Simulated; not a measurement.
Bk2+, configuration [Rn] 5f9.

Method: non-relativistic Kohn-Sham, HCTH/407, spin-polarised, spherical densities, point nucleus; open shells are filled with parallel spins first (spin-orbit coupling, left out, can overturn this in heavy ions); relativity is left out, which matters for an element this heavy; computed with a radial shooting solver on a logarithmic mesh with Libxc functionals.

Energy parts (hartree):
part                       energy
total                 -29122.1416
kinetic                29116.7041
electron-nucleus      -69052.7937
Hartree                11307.4106
exchange-correlation    -493.4625

Orbitals (lengths in bohr, moments of r in powers of bohr; r(max) is where P^2 peaks):
| orbital | occ. | eigenvalue (hartree) | r(max) | <r^2> | <r> |
|---|---|---|---|---|---|
| 1s up | 1 | -4120.694 | 0.01035 | 0.0003245 | 0.01559 |
| 1s down | 1 | -4120.694 | 0.01035 | 0.0003245 | 0.01559 |
| 2s up | 1 | -723.2247 | 0.05592 | 0.004961 | 0.06509 |
| 2s down | 1 | -723.2211 | 0.05592 | 0.004961 | 0.06509 |
| 2p up | 3 | -701.1968 | 0.04324 | 0.003636 | 0.05484 |
| 2p down | 3 | -701.1946 | 0.04324 | 0.003636 | 0.05484 |
| 3s up | 1 | -185.7887 | 0.1506 | 0.02964 | 0.1614 |
| 3s down | 1 | -185.7545 | 0.1506 | 0.02964 | 0.1614 |
| 3p up | 3 | -174.8509 | 0.1409 | 0.02695 | 0.1528 |
| 3p down | 3 | -174.8192 | 0.1409 | 0.02695 | 0.1528 |
| 3d up | 5 | -154.3855 | 0.1095 | 0.02027 | 0.1320 |
| 3d down | 5 | -154.3615 | 0.1095 | 0.02027 | 0.1320 |
| 4s up | 1 | -48.40587 | 0.3262 | 0.1307 | 0.3410 |
| 4s down | 1 | -48.39040 | 0.3262 | 0.1306 | 0.3409 |
| 4p up | 3 | -43.25420 | 0.3223 | 0.1303 | 0.3394 |
| 4p down | 3 | -43.23780 | 0.3223 | 0.1303 | 0.3393 |
| 4d up | 5 | -33.61217 | 0.3088 | 0.1275 | 0.3334 |
| 4d down | 5 | -33.59305 | 0.3088 | 0.1274 | 0.3333 |
| 4f up | 7 | -20.15451 | 0.2588 | 0.1159 | 0.3161 |
| 4f down | 7 | -20.12631 | 0.2589 | 0.1158 | 0.3160 |
| 5s up | 1 | -10.90242 | 0.6612 | 0.5378 | 0.6942 |
| 5s down | 1 | -10.78547 | 0.6603 | 0.5356 | 0.6927 |
| 5p up | 3 | -8.83835 | 0.6785 | 0.5814 | 0.7202 |
| 5p down | 3 | -8.71639 | 0.6773 | 0.5789 | 0.7186 |
| 5d up | 5 | -5.18972 | 0.7207 | 0.7085 | 0.7905 |
| 5d down | 5 | -5.05803 | 0.7188 | 0.7058 | 0.7887 |
| 5f up | 7 | -0.95812 | 0.8549 | 1.447 | 1.096 |
| 5f down | 2 | -0.82936 | 0.8525 | 1.539 | 1.123 |
| 6s up | 1 | -1.87948 | 1.419 | 2.729 | 1.563 |
| 6s down | 1 | -1.79527 | 1.435 | 2.826 | 1.591 |
| 6p up | 3 | -1.30842 | 1.554 | 3.471 | 1.757 |
| 6p down | 3 | -1.24474 | 1.579 | 3.632 | 1.797 |

The highest occupied level is 5f down at -22.568 eV. Spin moment in Bohr magnetons: 5. The spin density at the nucleus is 0.762 e/bohr^3 (1s 0.002, 2s -0.448, 3s -0.802, 4s -0.158, 5s -3.472, 6s 5.641).

Time and hardware: the run behind this took 0.28 s on one thread (processor not recorded).
